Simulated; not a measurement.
The numbers below are computed, except where a source is named.
Q: Isoelectronic series with 52 electrons, each ion in its NIST ground configuration. Code: a radial shooting solver on a logarithmic mesh with Libxc functionals. Model: Dirac Kohn-Sham, BLYP, spin-unpolarised, spherical densities, point nucleus; open shells are shared between the two j in proportion to 2j + 1. Total energies (hartree) and mean radii <r> (bohr):

| ion | configuration | E (hartree) | 4d5/2 | 4d3/2 | 4p3/2 |
|---|---|---|---|---|---|
| Te | [Kr] 4d10 5s2 5p4 | -6797.46034 | 0.9780 | 0.9656 | 0.8303 |
| Nd8+ | [Kr] 4d10 4f2 5s2 5p2 | -9614.4295 | 0.6962 | 0.6870 | 0.6458 |
| Os24+ | [Kr] 4d10 4f6 | -17033.4040 | 0.4560 | 0.4476 | 0.4472 |
| Po32+ | [Kr] 4d10 4f6 | -21723.2298 | 0.3860 | 0.3776 | 0.3838 |
| U40+ | [Kr] 4d10 4f6 | -27156.9258 | 0.3347 | 0.3262 | 0.3355 |
| Fm48+ | [Kr] 4d10 4f6 | -33442.8206 | 0.2954 | 0.2866 | 0.2974 |

Estimate the row of Er16+ ([Kr] 4d10 4f6).

A: E (hartree) -13013.4176; 4d5/2 0.5576; 4d3/2 0.5488; 4p3/2 0.5337.

Cost: 7 timed runs behind this needed 0.13 to 0.19 s of wall time each (median 0.15 s), on one thread (processor not recorded).
